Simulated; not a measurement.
An input meant for [B(NMe2)H3]- (C2H9BN⁻) (charge -1, singlet).

```yaml
crystal:
  periodic: [false, false, false]
  atoms:
    - {symbol: B, position_ang: [-0.029496, -0.060719, -1.462753]}
    - {symbol: N, position_ang: [0.219400, 0.408464, -0.007443]}
    - {symbol: C, position_ang: [1.086603, -0.455677, 0.728502]}
    - {symbol: C, position_ang: [-0.982165, 0.655921, 0.724255]}
    - {symbol: H, position_ang: [1.338463, -0.035552, 1.725524]}
    - {symbol: H, position_ang: [2.025078, -0.611557, 0.174219]}
    - {symbol: H, position_ang: [0.645369, -1.472681, 0.910351]}
    - {symbol: H, position_ang: [-1.627882, 1.352459, 0.167355]}
    - {symbol: H, position_ang: [-1.587858, -0.272820, 0.904902]}
    - {symbol: H, position_ang: [-0.773834, 1.098453, 1.721633]}
    - {symbol: H, position_ang: [1.057318, -0.196137, -2.058307]}
    - {symbol: H, position_ang: [-0.743550, 0.767778, -2.060950]}
    - {symbol: H, position_ang: [-0.627465, -1.177921, -1.467297]}
basis:
  gaussian: {orbitals: def2-TZVP, final_grid: {core_spheres: 5, valence_spheres: 4, degree: 11}}
total_charge: -1
hamiltonian: {xc: {name: HF}}
correlation: {method: ccsd, electrons: outside_noble_gas}
multiplicity: 3
```

```sh
$ dft run in.yaml --threads 4 --pin off --events-out ev --progress --plain --max-ram 3916MiB
```

Q: Predict how the program answers.

A: The input was rejected before any iteration. The input holds a key that doesn't belong there (the spin goes under magnetization).
```
Error: YAML parse error: error: line 22 column 1: unknown field `multiplicity`, expected one of crystal, accuracy, basis, kpoints, hamiltonian, magnetization, projection, total_charge, correlation, batch, efield, external_charges, scf, relax, neb, saddle, md, ramp, phonons, dielectric, real_time, elastic, magnetic_configurations, gw, evaluate, workflow, output, checkpoint, execution
20 | hamiltonian: {xc: {name: HF}}
21 | correlation: {method: ccsd, electrons: outside_noble_gas}
22 | multiplicity: 3
```

Run time: the run behind this (13 atoms in its input) lasted 0.05 s of wall time on 4 threads of Arm Neoverse V2. The host was shared with other jobs. The program was a development build.
